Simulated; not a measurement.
`CCB(Cl)Cl` + HBr → `ClB(Cl)Br` + `CC` at 500 K and 1 bar (ligand exchange at a B–C bond).

Gas-phase electronic energies from the program, PBE0-D4/def2-TZVP geometries. CCSD(T)/CBS is the MP2 limit (def2-TZVPP, def2-QZVPP) plus CCSD(T) − MP2 in def2-TZVPP, frozen cores. This one scheme is used for every species. For Br outer-core shells are correlated without core-valence functions, which leaves a few kJ/mol of doubt a bond. Scalar relativity is left out up to krypton. Each species was taken in one conformer, which may not be the lowest.

```json
{"species": "`CCB(Cl)Cl`", "CCSD(T)/CBS energy (Eh)": "-1023.56139", "H − E (kJ/mol)": "231.3", "S (J/(mol·K))": "403.6"}
{"species": "HBr", "CCSD(T)/CBS energy (Eh)": "-2573.91920", "H − E (kJ/mol)": "30.5", "S (J/(mol·K))": "213.7"}
{"species": "`ClB(Cl)Br`", "CCSD(T)/CBS energy (Eh)": "-3517.78256", "H − E (kJ/mol)": "47.4", "S (J/(mol·K))": "346.0"}
{"species": "`CC`", "CCSD(T)/CBS energy (Eh)": "-79.71954", "H − E (kJ/mol)": "220.5", "S (J/(mol·K))": "259.9"}
```

H − E and S are ideal-gas, rigid-rotor, harmonic terms from PBE0-D4/def2-TZVP, for one conformer and one mirror image of each species. 1 Eh = 2625.50 kJ/mol, R = 8.31446 J/(mol·K).

By hand: ΔE, ΔH, ΔS and ΔG.

ΔE = (-3517.78256) + (-79.71954) − (-1023.56139) − (-2573.91920) = -0.02151 Eh = -56.5 kJ/mol. Δ(H − E) = 47.4 + 220.5 − 231.3 − 30.5 = 6.1, so ΔH = -50.4 kJ/mol. ΔS = 346.0 + 259.9 − 403.6 − 213.7 = -11.4 J/(mol·K). ΔG = -50.4 − 500 × (-11.4)/1000 = -44.7 kJ/mol.

By hand: the equilibrium constant, and the temperature at which ΔG would vanish if ΔH and ΔS stayed fixed.

log₁₀ K = −ΔG/(RT ln 10) = 4.7. ΔG = 0 at ΔH/ΔS = 4421 K, far beyond where these terms or the molecules hold.

The number of gas molecules stays the same, so ΔS is small and ΔH decides. A doubt of 5 kJ/mol in ΔE shifts log₁₀ K by 0.5 here. Other conformers and mirror images would add mixing entropy, several J/(mol·K) or more a flexible species. Modes under 60 cm⁻¹, often nearly free rotors, make the harmonic entropy too high. These are equilibria of isolated gas molecules and say nothing of rates. Largest T1 diagnostic: 0.010 (customary marks: 0.02 for closed shells, 0.045 for open ones).

Wall times of runs on species here (2 to 10 atoms): PBE0-D4/def2-TZVPP single point (4 runs), 0.5 to 3.2 s each on 2 to 4 threads; CCSD(T)/def2-TZVPP single point (4 runs), 0.89 s to 2.3 min each on 2 to 4 threads, plus one NVIDIA H100 GPU for one of the runs; PBE0-D4/def2-TZVP relaxation (4 runs), 2.5 to 32 s each on 2 to 4 threads; MP2/def2-QZVPP single point, 13 s on 2 threads; CCSD(T)/def2-QZVPP single point (3 runs), 6.5 s to 4.8 min each on 2 threads, plus one NVIDIA H100 GPU for one of the runs; PBE0-D4/def2-TZVP vibrational analysis (4 runs), 3.5 s to 2.4 min each on 2 to 4 threads. They ran on AMD EPYC 7R13 or Arm Neoverse V1 (where recorded). Some hosts and some GPUs were shared, and the program was a development build.
